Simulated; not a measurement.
The numbers below are computed, except where a source is named.
Re II, 74 electrons, occupied as [Xe] 4f14 5d5 6s1.

Code: a radial shooting solver on a logarithmic mesh with Libxc functionals. Model: Dirac Kohn-Sham, PBE, spin-unpolarised, spherical densities, point nucleus; open shells are shared between the two j in proportion to 2j + 1; speed of light set to 102.777 atomic units (0.75 times the physical value, a model run).

Energy parts (hartree):
| part | energy |
|---|---|
| total | -17732.7975 |
| kinetic | 23306.9964 |
| electron-nucleus | -47394.0274 |
| Hartree | 6710.2456 |
| exchange-correlation | -356.0120 |

Orbitals (lengths in bohr, moments of r in powers of bohr; <r^-3> diverges for s and p1/2):
| orbital | occ. | eigenvalue (hartree) | <1/r> | <r^2> | <r^-3> | small-component weight |
|---|---|---|---|---|---|---|
| 1s1/2 | 2 | -2875.400 | 108.5 | 0.0003650 | - | 1.56e-01 |
| 2s1/2 | 2 | -523.1058 | 27.50 | 0.005438 | - | 3.64e-02 |
| 2p1/2 | 2 | -498.8370 | 27.28 | 0.003723 | - | 3.65e-02 |
| 2p3/2 | 4 | -383.7520 | 18.46 | 0.005887 | 19240 | 2.94e-02 |
| 3s1/2 | 2 | -122.0123 | 9.558 | 0.03710 | - | 1.19e-02 |
| 3p1/2 | 2 | -111.7399 | 9.404 | 0.03372 | - | 1.18e-02 |
| 3p3/2 | 4 | -86.47029 | 7.140 | 0.04596 | 4585 | 9.76e-03 |
| 3d3/2 | 4 | -71.22222 | 7.007 | 0.03546 | 780.0 | 9.53e-03 |
| 3d5/2 | 6 | -66.76021 | 6.608 | 0.03867 | 574.7 | 9.06e-03 |
| 4s1/2 | 2 | -26.41293 | 3.885 | 0.1849 | - | 4.03e-03 |
| 4p1/2 | 2 | -22.18713 | 3.744 | 0.1894 | - | 3.85e-03 |
| 4p3/2 | 4 | -16.19328 | 2.985 | 0.2539 | 1088 | 3.07e-03 |
| 4d3/2 | 4 | -10.02632 | 2.756 | 0.2758 | 164.5 | 2.71e-03 |
| 4d5/2 | 6 | -9.13418 | 2.616 | 0.2993 | 116.5 | 2.54e-03 |
| 4f5/2 | 6 | -1.64122 | 2.146 | 0.4353 | 21.02 | 1.80e-03 |
| 4f7/2 | 8 | -1.48827 | 2.089 | 0.4622 | 19.24 | 1.73e-03 |
| 5s1/2 | 2 | -4.12796 | 1.485 | 1.005 | - | 9.57e-04 |
| 5p1/2 | 2 | -2.82168 | 1.337 | 1.208 | - | 8.02e-04 |
| 5p3/2 | 4 | -1.90236 | 1.075 | 1.722 | 158.9 | 5.76e-04 |
| 5d3/2 | 2 | -0.48096 | 0.7208 | 3.980 | 11.29 | 2.66e-04 |
| 5d5/2 | 3 | -0.42315 | 0.6704 | 4.588 | 7.400 | 2.32e-04 |
| 6s1/2 | 1 | -0.54599 | 0.4976 | 7.583 | - | 1.34e-04 |

The highest occupied level is 5d5/2 at -11.515 eV. The density falls to 0.001 e/bohr^3 at r = 4.19 bohr.

Timing: the run behind this took 0.22 s of wall time on one thread (processor not recorded).
